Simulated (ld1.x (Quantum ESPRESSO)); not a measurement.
Building the TM potential for O (PBE, scalar-relativistic).

ld1.x (Quantum ESPRESSO) 7.5 was run on this input:

```
&input
   title='O', zed=8., rel=1, dft='PBE', iswitch=3,
   config='[He] 2s2 2p3 3d-2',
   nld=3, rlderiv=1.90, eminld=-5.0, emaxld=5.0, deld=0.02
 /
 &inputp
   pseudotype=2, tm=.true., lloc=0,
   nlcc=.true., new_core_ps=.true., rcore=0.75,
   file_pseudopw='O.UPF', file_wfcaegen='ae.wfc', file_wfcncgen='nc.wfc', file_beta='beta', file_chi='chi'
 /
3
2P  2  1   3.00   0.00  1.75  1.75  0.0
3D  3  2  -2.00  -0.10  1.75  1.75  0.0
2S  1  0   2.00   0.00  0.85  0.85  0.0
 &test
   configts(1)='2s2 2p3'
 /
```

Command:

```bash
ld1.x < O.in > O.out
```

Output (shortened: banner, matrices, multipoles, cross overlaps and the repeated all-electron block are left out):

```
Program LD1 v.7.5
     --------------------------- All-electron run ----------------------------

     O
     scalar relativistic calculation

     atomic number is  8.00
     dft =PBE   lsd =0 sic =0 latt =0  beta=0.20 tr2=1.0E-14
     Exchange-correlation= PBE
                           (   1   4   3   4   0   0   0)
     mesh =1095 r(mesh) =  99.04343 a.u. xmin = -7.00 dx = 0.01250
     1 Ry =  13.60569312 eV, c = 137.03599908

     n l     nl                  e(Ry)          e(Ha)          e(eV)
     1 0     1S 1( 2.00)       -39.2164       -19.6082      -533.5659
     2 0     2S 1( 2.00)        -2.9152        -1.4576       -39.6637
     2 1     2P 1( 3.00)        -1.7970        -0.8985       -24.4501

     final scf error:  5.6E-15 reached in  20 iterations

     Etot =    -148.796508 Ry,     -74.398254 Ha,   -2024.479621 eV

     Ekin =     148.639509 Ry,      74.319755 Ha,    2022.343546 eV
     Encl =    -345.342767 Ry,    -172.671384 Ha,   -4698.627716 eV
     Eh   =      63.571292 Ry,      31.785646 Ha,     864.931491 eV
     Exc  =     -15.664541 Ry,      -7.832271 Ha,    -213.126942 eV

     normalization and overlap integrals

     s(1S/1S) =  1.000000  <r> =   0.1995  <r2> =    0.0538  r(max) =   0.1298
     s(2S/2S) =  1.000000  <r> =   1.0844  <r2> =    1.4128  r(max) =   0.8569
     s(2P/2P) =  1.000000  <r> =   1.1098  <r2> =    1.5738  r(max) =   0.7851

     ------------------------ End of All-electron run ------------------------

     --------------------- Generating NC pseudopotential ---------------------

      Generating local pot.: lloc=0, matching radius rcloc =   0.8500

      Computing core charge for nlcc:

       r > 0.76 : true rho core
      Core charge pseudized with two Bessel functions
      Integrated core pseudo-charge :   0.13

      Wfc   2P  rcut= 1.769  Using Troullier-Martins method

      Wfc   3D  rcut= 1.769  Using Troullier-Martins method

     ------------------- End of pseudopotential generation -------------------

     Computing logarithmic derivative in   1.89521
     Computing logarithmic derivative in   1.89521
     Computing the partial wave expansion
       no projector for channel:   0
     R is outside the sphere for l=    1 j= 0.00
     R is outside the sphere for l=    2 j= 0.00

     ---------------------- Testing the pseudopotential ----------------------

     O
     scalar relativistic calculation

     atomic number is  8.00   valence charge is  6.00
     dft =PBE   lsd =0 sic =0 latt =0  beta=0.20 tr2=1.0E-14
     mesh =1095 r(mesh) =  99.04343 xmin = -7.00 dx = 0.01250

     n l     nl             e AE (Ry)        e PS (Ry)    De AE-PS (Ry)
     1 0     2S   1( 2.00)       -2.91523       -2.91527        0.00005
     2 1     2P   1( 3.00)       -1.79705       -1.79705        0.00000

     eps = 2.6E-15  iter = 11

     Etot =    -148.796508 Ry,     -74.398254 Ha,   -2024.479621 eV
     Etotps =   -30.157906 Ry,     -15.078953 Ha,    -410.319211 eV

     Ekin =      18.148535 Ry,       9.074268 Ha,     246.923404 eV
     Encl =     -56.965741 Ry,     -28.482870 Ha,    -775.058386 eV
     Ehrt =      20.374585 Ry,      10.187292 Ha,     277.210350 eV
     Ecxc =      -5.784313 Ry,      -2.892157 Ha,     -78.699592 eV
     (Ecc =      -0.139132 Ry,      -0.069566 Ha,      -1.892982 eV)
     Epseu=      -5.930972 Ry,      -2.965486 Ha,     -80.694986 eV

     ---------------------- End of pseudopotential test ----------------------
```

Generation and configuration tests took about 0.81 s on one core of a shared server CPU.
